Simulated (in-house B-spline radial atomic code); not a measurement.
Ionising Ra with different functionals

Computed with an all-electron radial atomic-structure program (B-spline basis): scalar-relativistic (spin-free X2C) Hamiltonian, Fermi nucleus of rms radius 5.7211 fm, spin-polarised at highest spin, spherical fractional occupations for the functionals, and exact exchange of hybrids averaged over the configuration. The ionisation energy is the difference of two self-consistent energies, [Rn] 7s2 → [Rn] 7s1, without Breit or QED terms; ε is the level of the shell that loses the electron (its least bound occupied spin orbital). There is no spin-orbit coupling in this Hamiltonian.

```tsv
method	rung	ΔSCF (eV)	-ε(7s) (eV)
PBE0	global hybrid	5.18	3.75
B3LYP	global hybrid	5.32	3.64
TPSSh	global hybrid	5.13	3.43
BHandHLYP	global hybrid	5.12	4.07
r2SCAN0	global hybrid	5.02	3.78
B97-1	global hybrid	5.39	3.59
HSE06	range-separated hybrid	5.20	3.45
wB97X	range-separated hybrid	5.48	5.21
CAM-B3LYP	range-separated hybrid	5.24	4.47
LC-wPBE	range-separated hybrid	4.99	5.19
```

Question: Among the functionals, which spreads more, the ΔSCF values or the orbital energies?

Answer: The orbital energies: ΔSCF values span about 0.49 eV and the orbital energies 1.78 eV.

Question: How do they compare with the NIST value?

Answer: NIST lists 5.278 eV (measured, ground level to ground level). Errors run from -0.29 to +0.20 eV; CAM-B3LYP is closest (-0.04 eV), but part of that can be cancellation, since the calculations leave out Breit-QED terms.

Timing: 10 timed runs behind this took 1.2 to 11 s of wall time each (median 1.6 s), on one thread (processor not recorded).
